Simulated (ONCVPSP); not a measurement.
## caesium: ONCV pseudisation with PW91, scalar-relativistic reference atom.

Input for ONCVPSP 4.0.1:

```
# ATOM AND REFERENCE CONFIGURATION
# atsym  z   nc   nv     iexc    psfile
  Cs 55.00    9    3  -109134      upf
#
#   n    l    f
    1    0    2.00
    2    0    2.00
    2    1    6.00
    3    0    2.00
    3    1    6.00
    3    2   10.00
    4    0    2.00
    4    1    6.00
    4    2   10.00
    5    0    2.00
    5    1    6.00
    6    0    0.50
#
# PSEUDOPOTENTIAL AND OPTIMIZATION
# lmax
    2
#
#   l,   rc,      ep,       ncon, nbas, qcut
    0    2.35    0.00    4    9    5.80
    1    3.30    0.00    3    6    5.10
    2    2.55    0.08    5    9    3.40
#
# LOCAL POTENTIAL
# lloc, lpopt,  rc(5),   dvloc0
    4    3    1.85   -1.00
#
# VANDERBILT-KLEINMAN-BYLANDER PROJECTORs
# l, nproj, debl
    0    3    2.10
    1    2    2.20
    2    3    2.70
#
# MODEL CORE CHARGE
# icmod, fcfact, rcfact
    3    2.00    1.40
#
# LOG DERIVATIVE ANALYSIS
# epsh1, epsh2, depsh
   -3.00    5.00    0.02
#
# OUTPUT GRID
# rlmax, drl
    6.00    0.01
#
# TEST CONFIGURATIONS
# ncnf
    4
# nvcnf
#   n    l    f
    3
    5    0    2.00
    5    1    6.00
    6    0    1.00
#
    3
    5    0    2.00
    5    1    6.00
    6    0    0.00
#
    4
    5    0    2.00
    5    1    6.00
    6    0    0.00
    6    1    1.00
#
    4
    5    0    2.00
    5    1    6.00
    6    0    0.00
    5    2    1.00
#
```

Command:

```bash
oncvpsp.x < Cs.dat > Cs.out
```

Resulting log (shortened: citation, most of the input echo, consistency checks and plot data are left out):

```
ONCVPSP  (Optimized Norm-Conservinng Vanderbilt PSeudopotential)
scalar-relativistic version 4.0.1

#   n    l    f        energy (Ha)
    1    0    2.00    -1.3158687E+03
    2    0    2.00    -2.0648676E+02
    2    1    6.00    -1.8524613E+02
    3    0    2.00    -4.2997664E+01
    3    1    6.00    -3.6162932E+01
    3    2   10.00    -2.6128628E+01
    4    0    2.00    -8.1861205E+00
    4    1    6.00    -6.0008428E+00
    4    2   10.00    -2.8204375E+00
    5    0    2.00    -1.0742583E+00
    5    1    6.00    -5.8719994E-01
    6    0    0.50    -1.4007485E-01

Reference configufation results
  iterations    27
  all-electron total energy (Ha)   -7.78791948D+03

Begin loop to  construct optimized pseudo wave functions
and semi-local pseudopoentials for all angular momenta

   Wellstate for l =  0  n =  8
     eigenvalue =   1.9599
     asymptotic potential =   2.4599
     half-point radius =  4.9545

Calculating optimized projector #   1

 for l=   0

    Fraction of norm inside rc  0.858283
    Optimizing pswf for qcut=   5.81 a_B^-1,  ecut=  16.85 Ha
    Residual kinetic energy error=  9.47D-08 Ha
 ERROR pspot:  first pseudo wave function has node,          program will stop
 ERROR pspot: try changing psp parameters for this l
```

The run stopped because the optimised pseudo-wave of the first projector has a node, so the radial equation cannot be inverted for a potential.

The run took about 0.24 s on one core of a shared server CPU.
